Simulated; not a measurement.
Species: the antimony ion Sb4+. Configuration: [Kr] 4d10 5s0.75 4f0.25 (fractional occupations, a model configuration). All-electron calculation, scalar-relativistic Kohn-Sham, r2SCAN, spin-polarised, spherical densities, finite nucleus; open shells are filled with parallel spins first (spin-orbit coupling, left out, can overturn this in heavy ions); meta-GGA in the generalised Kohn-Sham scheme; Fermi nuclear charge, rms radius 4.6802 fm. Program: a radial shooting solver on a logarithmic mesh with Libxc functionals.

Unscreened Slater integrals over Kohn-Sham orbitals (cm^-1). They are taken over the spin-up orbitals. Empty in this configuration: 5p.

F0(4f,4f): 73549
F2(4f,4f): 34140
F4(4f,4f): 21372
F6(4f,4f): 15381
F0(4f,5s): 84450
G3(4f,5s): 27133
F0(4f,4d): 98783
F2(4f,4d): 30604
F4(4f,4d): 16515
G1(4f,4d): 29795
G3(4f,4d): 17389
G5(4f,4d): 11953
F0(4f,4p): 100930
F2(4f,4p): 27149
G2(4f,4p): 17000
G4(4f,4p): 11224
F0(4f,5p): 79891
F2(4f,5p): 38873
G2(4f,5p): 33659
G4(4f,5p): 23166
F0(5s,5s): 101160
F0(5s,4d): 122180
G2(5s,4d): 17094
F0(5s,4p): 125240
G1(5s,4p): 9435.0
F0(5s,5p): 93857
G1(5s,5p): 63055
F0(4d,4d): 195890
F2(4d,4d): 99134
F4(4d,4d): 65583
F0(4d,4p): 211550
F2(4d,4p): 107180
G1(4d,4p): 136210
G3(4d,4p): 84148
F0(4d,5p): 108800
F2(4d,5p): 32798
G1(4d,5p): 11203
G3(4d,5p): 10329
F0(4p,4p): 231640
F2(4p,4p): 121860
F0(4p,5p): 111060
F2(4p,5p): 27850
G0(4p,5p): 5676.5
G2(4p,5p): 7347.0
F0(5p,5p): 88270
F2(5p,5p): 48304

Derived for the open shells (J is the average intra-shell exchange parameter used in DFT+U). 4f: F4/F2 = 0.626, F6/F2 = 0.451, J = (286 F2 + 195 F4 + 250 F6)/6435 = 2763 cm^-1.

The run behind this took 0.18 s (wall time) on one thread (processor not recorded).
